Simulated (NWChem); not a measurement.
|  | SMILES | formula | geometry optimised at |
|---|---|---|---|
| A | O=C1C[Si@@H](F)O1 | C2H3FO2Si | PBE0/def2-SVP |
| B | C1C[SiH2]C1 | C3H8Si | PBE0/def2-SVP |
| C | [SiH2]1OC(=O)[C@@H]1F | C2H3FO2Si | PBE0/def2-SVP |
| D | C=C1O[SiH](F)O1 | C2H3FO2Si | PBE0/def2-SVP |

**Question.** Rank by dipole moment, lowest first, as NWChem gives it at LDA (Slater exchange, VWN5)/def2-TZVP. Flexible species stand in one conformer each, which need not be the lowest.

**Answer.** B (0.58 D), D (1.56 D), A (3.60 D), C (4.08 D)
